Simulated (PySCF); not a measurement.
Compound: C4H9FS2.
Geometry (GFN2-xTB, Å), atoms numbered from 1 in this order:
```
atom  x, y, z in Å
C1     2.745    0.488   -0.047
S2     1.708   -1.008    0.115
S3     0.473   -0.852   -1.482
C4    -1.109   -0.204   -0.764
C5    -1.811   -1.302    0.014
C6    -0.880    1.019    0.106
F7    -0.344    2.057   -0.614
H8     3.352    0.533    0.851
H9     2.118    1.369   -0.128
H10    3.376    0.388   -0.924
H11   -1.673    0.077   -1.656
H12   -1.212   -1.594    0.875
H13   -2.785   -0.962    0.361
H14   -1.952   -2.174   -0.619
H15   -1.830    1.377    0.517
H16   -0.186    0.798    0.925
```

Computed with CAM-B3LYP/def2-SVPD in PySCF (dipole) on a GFN2-xTB geometry, gas phase.

Masses are those of the commonest isotopes; rigid-rotor values at the optimised geometry. The values belong to one conformer with, in the numbering `[CH3:1][S:2][S:3][C@@H:4]([CH3:5])[CH2:6][F:7]`, C1–S2–S3–C4 -101°, S2–S3–C4–C5 -73°, S3–C4–C6–F7 62°.

(1) Give the principal moments of inertia and the rotational constants in cm⁻¹.

(2) What kind of rotor is it?

(3) Is it planar, by Δ = Ic − Ia − Ib?

(4) List the rotational levels J(Ka,Kc) to J = 4 (MHz).

(5) Which types of transition are allowed, and where do some lines up to J = 5 fall?

(6) Estimate the classical rotational partition function at 25 K, 50 K and 100 K.

Results:

(1) Ia = 238.22, Ib = 353.52, Ic = 470.00 u·Å²; 505379 MHz·u·Å²/I gives 2121, 1430 and 1075 MHz, that is A = 0.07076, B = 0.04768, C = 0.03587 cm⁻¹.

(2) An asymmetric top. Ray's parameter κ = (2B − A − C)/(A − C) = -0.323; −1 is the prolate and +1 the oblate limit.

(3) Not planar: Δ = Ic − Ia − Ib = -121.74 u·Å². For a rigid frame Δ = −2 Σ m c², so Σ m c² = 60.87 u·Å² lies off the ab plane: 9.40 from hydrogen and 51.47 from heavier atoms. The atom farthest from that plane is 1.56 Å away.

(4) Above 0(0,0):
J = 1: 1(0,1) 2505, 1(1,1) 3197, 1(1,0) 3551
J = 2: 2(0,2) 7409, 2(1,2) 7852, 2(1,1) 8915, 2(2,1) 10991, 2(2,0) 11096
J = 3: 3(0,3) 14553, 3(1,3) 14777, 3(1,2) 16882, 3(2,2) 18505, 3(2,1) 18982, 3(3,1) 22909, 3(3,0) 22929
J = 4: 4(0,4) 23830, 4(1,4) 23925, 4(1,3) 27332, 4(2,3) 28441, 4(2,2) 29656, 4(3,2) 33091, 4(3,1) 33227, 4(4,1) 39037, 4(4,0) 39040
The levels of one J sum to (2J + 1)J(J + 1)(A + B + C)/3.

(5) The dipole components are |μa| = 1.05 D, |μb| = 0.14 D, |μc| = 1.40 D. The squared components, which scale the intensities, stand as 0.56 : 0.01 : 1.00 (a : b : c). Some of the stronger lines:

| type | branch | J(Ka,Kc) | MHz | lower level (cm⁻¹) |
| --- | --- | --- | --- | --- |
| a | Q | 3(2,1) ← 3(2,2) | 476 | 0.617 |
| c | Q | 5(2,4) ← 5(1,4) | 643 | 1.337 |
| a | R | 1(0,1) ← 0(0,0) | 2505 | 0.000 |
| c | Q | 5(3,3) ← 5(2,3) | 2763 | 1.436 |
| c | Q | 4(3,2) ← 4(2,2) | 3435 | 0.989 |
| c | Q | 5(4,2) ← 5(3,2) | 5494 | 1.544 |
| c | R | 2(2,1) ← 1(1,1) | 7794 | 0.107 |
| a | R | 3(2,1) ← 2(2,0) | 7886 | 0.370 |
| a | R | 4(3,1) ← 3(3,0) | 10297 | 0.765 |
| a | R | 4(1,3) ← 3(1,2) | 10450 | 0.563 |
| c | R | 3(2,2) ← 2(1,2) | 10653 | 0.262 |
| a | R | 4(2,2) ← 3(2,1) | 10674 | 0.633 |
| c | R | 3(3,0) ← 2(2,0) | 11833 | 0.370 |
| c | R | 3(3,1) ← 2(2,1) | 11918 | 0.367 |
| a | R | 5(2,4) ← 4(2,3) | 12292 | 0.949 |
| a | R | 5(1,4) ← 4(1,3) | 12759 | 0.912 |
| a | R | 5(3,2) ← 4(3,1) | 13072 | 1.108 |
| a | R | 5(2,3) ← 4(2,2) | 13396 | 0.989 |
| c | R | 4(3,1) ← 3(2,1) | 14245 | 0.633 |
| c | R | 4(4,1) ← 3(3,1) | 16128 | 0.764 |
| c | R | 5(3,3) ← 4(2,3) | 17374 | 0.949 |
| c | R | 5(5,0) ← 4(4,0) | 20362 | 1.302 |
| c | R | 5(5,1) ← 4(4,1) | 20365 | 1.302 |

(6) Point group C1, symmetry number σ = 1; q = (√π/σ)·√((kT/h)³/(ABC)), k/h = 20836.6 MHz/K: 11700 at 25 K, 33000 at 50 K, 93400 at 100 K.

No GFN2-xTB frequencies stand behind this structure, so it isn't proved a minimum. These are rigid-rotor constants of the computed structure; measured ground-state constants (B0) also hold zero-point vibration. A rigid rotor knows nothing of internal rotation, which can split or shift real lines.

Time and hardware: the TDDFT CAM-B3LYP/def2-SVPD run behind this (16 atoms in its input) took 50 s of wall time on one thread (processor not recorded).
